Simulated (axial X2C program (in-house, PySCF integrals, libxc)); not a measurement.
**Which molecule has these constants?**

All values come from calculations with an axial X2C code built on PySCF integrals, spin-free (one-electron X2C) or two-component (2c: spin–orbit coupling with atomic mean-field Coulomb and Gaunt terms, which also bring small scalar terms), in Dyall basis sets with cores contracted in-house; open shells are unrestricted.

A two-component PBE0 calculation in a Dyall 3-zeta basis gave Re = 2.778 Å, ωe = 277.0 cm⁻¹, De = 1.68 eV, dipole magnitude 4.18 D, Ω = 1.

Task: Which molecule is it?
A. SrSi
B. MgSi
C. BaSi
D. RaSi
E. CaSi

Result: E. The others have MgSi 2.545 Å and 312.7 cm⁻¹ (Ω = 1); BaSi 3.030 Å and 220.3 cm⁻¹ (Ω = 1); RaSi 3.135 Å and 201.7 cm⁻¹ (Ω = 1); SrSi 2.916 Å and 232.2 cm⁻¹ (Ω = 2).

Each entry is the lowest single determinant of a limited PBE0 search at one distance. De goes to single-determinant-based atoms at the same level (for ions the charge split of lowest energy) and is withheld (n/a) where an atom does not fit its ground term or J level. Main or longest-lived isotopes. One determinant is a doubtful description, or other states lie close, for CaSi, MgSi, BaSi, RaSi, SrSi; these need not be ground states, and all values refer to the states named. Some open-shell Ω = 0 determinants are out of reach, so the Ω given for CaSi, MgSi, BaSi, RaSi, SrSi need not be the lowest component. With several unpaired electrons the Ω given is that of one determinant, not necessarily of the lowest component. Some light 2c atoms are not at their ground J level, so De misses part of their lowering (0.04 eV or less). The functionals have no current term, which raises determinants with orbital currents.

Run times: 5 timed runs behind this (inputs of 2 atoms) took 3.1 to 19 s of wall time each (median 5.8 s), on one thread of Arm Neoverse V1 or Arm Neoverse V2 (where recorded). Some hosts were shared, so the times are rough.
